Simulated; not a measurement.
Relaxation of C5H10Si (drawn as C=C1C[Si@H]1CC). Method: B3LYP (VWN5)/def2-TZVP, restricted as run.

Input:
```yaml
crystal:
  periodic: [false, false, false]
  atoms:
    - { symbol: C, position_ang: [-1.8077, 1.1192, -1.1959] }
    - { symbol: Si, position_ang: [-0.3535, -0.8897, 0.8044] }
    - { symbol: C, position_ang: [-1.3576, 0.0111, -0.6176] }
    - { symbol: C, position_ang: [1.4682, -0.5312, 0.5444] }
    - { symbol: C, position_ang: [-1.2328, -1.4701, -0.568] }
    - { symbol: C, position_ang: [1.7532, 0.9609, 0.6546] }
    - { symbol: H, position_ang: [-2.4042, 1.0558, -2.0991] }
    - { symbol: H, position_ang: [-1.5769, 2.0867, -0.7643] }
    - { symbol: H, position_ang: [-1.0024, -0.5245, 2.0718] }
    - { symbol: H, position_ang: [1.7724, -0.8963, -0.4592] }
    - { symbol: H, position_ang: [2.0515, -1.0773, 1.3152] }
    - { symbol: H, position_ang: [-0.6118, -1.8738, -1.394] }
    - { symbol: H, position_ang: [-2.1949, -1.9709, -0.3352] }
    - { symbol: H, position_ang: [1.2018, 1.5201, -0.1309] }
    - { symbol: H, position_ang: [1.4544, 1.3391, 1.6556] }
    - { symbol: H, position_ang: [2.8402, 1.1409, 0.5181] }
basis:
  gaussian: { orbitals: def2-TZVP }
hamiltonian:
  xc: b3lyp5
magnetization:
  spin_polarized: false
relax:
  f_tol: 0.004
  max_steps: 150
  escape_saddle: false
```

Output:

```
[...]
these checks for a lower state are left out or cut short: starts, cluster_reference, orbital_swaps, neighbouring_geometries, increment
integrals: 0.20 GiB planned
1601 factors; their error is unknown
mean field: 1.75 GiB planned
mean field -13221.68985362 eV, -485.8881401374 hartree, gradient 2.0e-5 eV, S^2 0.000000; 0 other end points of the search recorded, 0 dependent functions left out
the calculation of the forces begins
reference -13221.69018686 eV, -485.8881523837 hartree; 27, 27 occupied and 225, 225 virtual orbitals, 1601 factors
relax step  13: F+E_penalty+E_count = -13221.68985362 eV  Δ(F+E_penalty+E_count) = -3.276e-4 eV  max|allowed force component| = 2.790e-2 eV/Å  Δτ_max = 0.0218 Å  (32 SCF iters, accepted)
these checks for a lower state are left out or cut short: starts, cluster_reference, orbital_swaps, neighbouring_geometries, increment
integrals: 0.20 GiB planned
1601 factors; their error is unknown
mean field: 1.75 GiB planned
mean field -13221.69011944 eV, -485.8881499061 hartree, gradient 2.0e-5 eV, S^2 0.000000; 0 other end points of the search recorded, 0 dependent functions left out
the calculation of the forces begins
reference -13221.69045264 eV, -485.8881621507 hartree; 27, 27 occupied and 225, 225 virtual orbitals, 1601 factors
relax step  14: F+E_penalty+E_count = -13221.69011944 eV  Δ(F+E_penalty+E_count) = -2.658e-4 eV  max|allowed force component| = 1.764e-2 eV/Å  Δτ_max = 0.0184 Å  (32 SCF iters, accepted)
these checks for a lower state are left out or cut short: starts, cluster_reference, orbital_swaps, neighbouring_geometries, increment
integrals: 0.20 GiB planned
1601 factors; their error is unknown
mean field: 1.75 GiB planned
mean field -13221.69037727 eV, -485.8881593812 hartree, gradient 2.0e-5 eV, S^2 0.000000; 0 other end points of the search recorded, 0 dependent functions left out
the calculation of the forces begins
reference -13221.69071030 eV, -485.8881716196 hartree; 27, 27 occupied and 225, 225 virtual orbitals, 1601 factors
relax step  15: F+E_penalty+E_count = -13221.69037727 eV  Δ(F+E_penalty+E_count) = -2.578e-4 eV  max|allowed force component| = 2.662e-2 eV/Å  Δτ_max = 0.0266 Å  (32 SCF iters, accepted)
these checks for a lower state are left out or cut short: starts, cluster_reference, orbital_swaps, neighbouring_geometries, increment
integrals: 0.20 GiB planned
1601 factors; their error is unknown
mean field: 1.75 GiB planned
mean field -13221.69050280 eV, -485.8881639941 hartree, gradient 2.0e-5 eV, S^2 0.000000; 0 other end points of the search recorded, 0 dependent functions left out
the calculation of the forces begins
reference -13221.69083565 eV, -485.8881762264 hartree; 27, 27 occupied and 225, 225 virtual orbitals, 1601 factors
relax step  16: F+E_penalty+E_count = -13221.69050280 eV  Δ(F+E_penalty+E_count) = -1.255e-4 eV  max|allowed force component| = 2.053e-2 eV/Å  Δτ_max = 0.0170 Å  (32 SCF iters, accepted)
these checks for a lower state are left out or cut short: starts, cluster_reference, orbital_swaps, neighbouring_geometries, increment
integrals: 0.20 GiB planned
1601 factors; their error is unknown
mean field: 1.75 GiB planned
mean field evaluation 128: about -13221.6901 eV, gradient 5.5e-1 eV
mean field -13221.69057665 eV, -485.8881667080 hartree, gradient 2.0e-5 eV, S^2 0.000000; 0 other end points of the search recorded, 0 dependent functions left out
the calculation of the forces begins
reference -13221.69090934 eV, -485.8881789343 hartree; 27, 27 occupied and 225, 225 virtual orbitals, 1601 factors
relax step  17: F+E_penalty+E_count = -13221.69057665 eV  Δ(F+E_penalty+E_count) = -7.385e-5 eV  max|allowed force component| = 9.593e-3 eV/Å  Δτ_max = 0.0148 Å  (33 SCF iters, accepted)
these checks for a lower state are left out or cut short: starts, cluster_reference, orbital_swaps, neighbouring_geometries, increment
integrals: 0.20 GiB planned
1601 factors; their error is unknown
mean field: 1.74 GiB planned
mean field -13221.69057605 eV, -485.8881666861 hartree, gradient 2.0e-5 eV, S^2 0.000000; 0 other end points of the search recorded, 0 dependent functions left out
the calculation of the forces begins
reference -13221.69090870 eV, -485.8881789109 hartree; 27, 27 occupied and 225, 225 virtual orbitals, 1601 factors
relax step  18: F+E_penalty+E_count = -13221.69057605 eV  Δ(F+E_penalty+E_count) = +5.955e-7 eV  max|allowed force component| = 9.965e-3 eV/Å  Δτ_max = 0.0066 Å  (33 SCF iters, rejected (line search))
these checks for a lower state are left out or cut short: starts, cluster_reference, orbital_swaps, neighbouring_geometries, increment
integrals: 0.20 GiB planned
1601 factors; their error is unknown
mean field: 1.74 GiB planned
mean field -13221.69058723 eV, -485.8881670969 hartree, gradient 2.0e-5 eV, S^2 0.000000; 0 other end points of the search recorded, 0 dependent functions left out
the calculation of the forces begins
reference -13221.69091989 eV, -485.8881793218 hartree; 27, 27 occupied and 225, 225 virtual orbitals, 1601 factors
relax step  19: F+E_penalty+E_count = -13221.69058723 eV  Δ(F+E_penalty+E_count) = -1.058e-5 eV  max|allowed force component| = 6.589e-3 eV/Å  Δτ_max = 0.0032 Å  (34 SCF iters, accepted)
these checks for a lower state are left out or cut short: starts, cluster_reference, orbital_swaps, neighbouring_geometries, increment
integrals: 0.20 GiB planned
1601 factors; their error is unknown
mean field: 1.74 GiB planned
mean field -13221.69058203 eV, -485.8881669060 hartree, gradient 2.0e-5 eV, S^2 0.000000; 0 other end points of the search recorded, 0 dependent functions left out
the calculation of the forces begins
reference -13221.69091470 eV, -485.8881791311 hartree; 27, 27 occupied and 225, 225 virtual orbitals, 1601 factors
relax step  20: F+E_penalty+E_count = -13221.69058203 eV  Δ(F+E_penalty+E_count) = +5.195e-6 eV  max|allowed force component| = 7.905e-3 eV/Å  Δτ_max = 0.0043 Å  (33 SCF iters, rejected (line search))
these checks for a lower state are left out or cut short: starts, cluster_reference, orbital_swaps, neighbouring_geometries, increment
integrals: 0.20 GiB planned
1601 factors; their error is unknown
mean field: 1.75 GiB planned
mean field evaluation 160: about -13221.6906 eV, gradient 2.0e-5 eV
mean field -13221.69059317 eV, -485.8881673151 hartree, gradient 2.0e-5 eV, S^2 0.000000; 0 other end points of the search recorded, 0 dependent functions left out
the calculation of the forces begins
reference -13221.69092583 eV, -485.8881795402 hartree; 27, 27 occupied and 225, 225 virtual orbitals, 1601 factors
relax step  21: F+E_penalty+E_count = -13221.69059317 eV  Δ(F+E_penalty+E_count) = -5.936e-6 eV  max|allowed force component| = 1.185e-3 eV/Å  Δτ_max = 0.0020 Å  (33 SCF iters, accepted)
integrals: 0.20 GiB planned
1601 factors; their error is unknown
mean field: 1.75 GiB planned
mean field -13221.69059317 eV, -485.8881673151 hartree, gradient 2.0e-5 eV, S^2 0.000000; 1 other end points of the search recorded, 0 dependent functions left out
the calculation of the forces begins
reference -13221.69092583 eV, -485.8881795402 hartree; 27, 27 occupied and 225, 225 virtual orbitals, 1601 factors
Total energy: -13221.69092583 eV, -485.8881795402 hartree
Atom 0 at    -2.139272     0.918696    -1.440723 Å, force    -0.000046     0.000255     0.000214 eV/Å
Atom 1 at    -0.345405    -0.483428     0.639224 Å, force    -0.000366     0.000349     0.000902 eV/Å
Atom 2 at    -1.487074     0.061840    -0.672657 Å, force     0.000397    -0.000395    -0.001052 eV/Å
Atom 3 at     1.519669    -0.362522     0.457694 Å, force    -0.001185     0.000698    -0.000316 eV/Å
Atom 4 at    -1.392523    -1.455062    -0.572237 Å, force    -0.000488     0.000067     0.000182 eV/Å
Atom 5 at     2.127114     0.946681     0.985383 Å, force     0.000974    -0.000255     0.000157 eV/Å
Atom 6 at    -2.811514     0.588508    -2.229925 Å, force    -0.000947    -0.000029     0.000641 eV/Å
Atom 7 at    -2.032786     1.991197    -1.315406 Å, force     0.000449    -0.000035    -0.000451 eV/Å
Atom 8 at    -0.811175    -0.409461     2.042518 Å, force     0.000146    -0.000243     0.000043 eV/Å
Atom 9 at     1.757404    -0.491904    -0.602175 Å, force     0.000443    -0.000166    -0.000831 eV/Å
Atom 10 at     1.964196    -1.217936     0.977583 Å, force     0.000353    -0.001080     0.000717 eV/Å
Atom 11 at    -0.923728    -1.966385    -1.411585 Å, force     0.000603    -0.000096     0.000302 eV/Å
Atom 12 at    -2.282689    -1.975242    -0.223166 Å, force     0.000018     0.000052    -0.000694 eV/Å
Atom 13 at     1.737727     1.811970     0.445111 Å, force    -0.000425     0.000811    -0.000509 eV/Å
Atom 14 at     1.905907     1.093833     2.045185 Å, force    -0.000098    -0.000029     0.000775 eV/Å
Atom 15 at     3.214049     0.949215     0.875075 Å, force     0.000172     0.000097    -0.000080 eV/Å
Dipole moment:     0.232654    -0.028662     0.030854 e Å
```

Vibrations at the relaxed geometry, end of the output:

```
Atom 9 at     1.757404    -0.491904    -0.602175 Å, force     0.000295    -0.000289    -0.000844 eV/Å
Atom 10 at     1.964196    -1.217936     0.977583 Å, force     0.000427    -0.001102     0.000668 eV/Å
Atom 11 at    -0.923728    -1.966385    -1.411585 Å, force     0.000476    -0.000221     0.000329 eV/Å
Atom 12 at    -2.282689    -1.975242    -0.223166 Å, force     0.000036     0.000063    -0.000705 eV/Å
Atom 13 at     1.737727     1.811970     0.445111 Å, force    -0.000354     0.000860    -0.000484 eV/Å
Atom 14 at     1.905907     1.093833     2.045185 Å, force    -0.000083    -0.000018     0.000778 eV/Å
Atom 15 at     3.214049     0.949215     0.875074 Å, force     0.000180     0.000167    -0.000061 eV/Å
Dipole moment:     0.232645    -0.028660     0.030856 e Å
Vibrations: 54.98 89.05 148.22 210.17 248.90 301.36 359.01 535.63 579.32 606.16 622.81 688.39 718.47 755.33 830.15 896.81 960.67 969.50 978.43 993.46 1028.16 1038.00 1120.20 1264.56 1267.78 1405.34 1416.74 1451.86 1457.00 1501.23 1505.53 1727.09 2226.27 3017.75 3024.88 3055.47 3065.55 3080.80 3090.38 3093.76 3130.92 3173.43 cm⁻¹, zero-point energy 3.576294 eV
```

Outcome: the intended bonds are there; minimum. Another start of this set ends 41.0 kcal/mol lower at this level (C[SiH]1CC=CC1; Cs). Bonds are judged by distance (1.2 times the sum of covalent radii, 1.32 for bridging hydrogen, 1.5 where pieces are held stiffly; atoms across a flat four-ring of two O, N, S or halogen bridges, and doubly bridged s-block atoms, are not joined).
